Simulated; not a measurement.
Polarisability of the californium ion Cf+, [Rn] 5f10 7s1, at imaginary frequency. Method: non-relativistic Kohn-Sham, PBE, spin-polarised, spherical densities, point nucleus; open shells are filled with parallel spins first (spin-orbit coupling, left out, can overturn this in heavy ions); relativity is left out, which matters for an element this heavy; computed with a radial shooting solver on a logarithmic mesh with Libxc functionals. Response by self-consistent Sternheimer equations with the Hartree and adiabatic LDA kernel.

w (hartree),alpha1(iw) (bohr^3)
0.00266,113.5
0.0143,111.4
0.0360,101.1
0.0697,78.49
0.118,51.79
0.186,31.89
0.280,20.22
0.413,13.68
0.605,9.669
0.892,6.772
1.35,4.455
2.12,2.637
3.59,1.335
6.94,0.5130
17.5,0.1161

Static values: alpha1 = 113.6 bohr^3 (16.83 angstrom^3; uncoupled 154.3). C6 = 1139, triple-dipole C9 = 88650 atomic units. One-pole (London) frequency 4 C6 / (3 alpha1^2) = 0.118 hartree, against 0.297 for minus the highest occupied eigenvalue.

Timing: the calculation behind this needed 2.4 s (wall time) on one thread (processor not recorded).
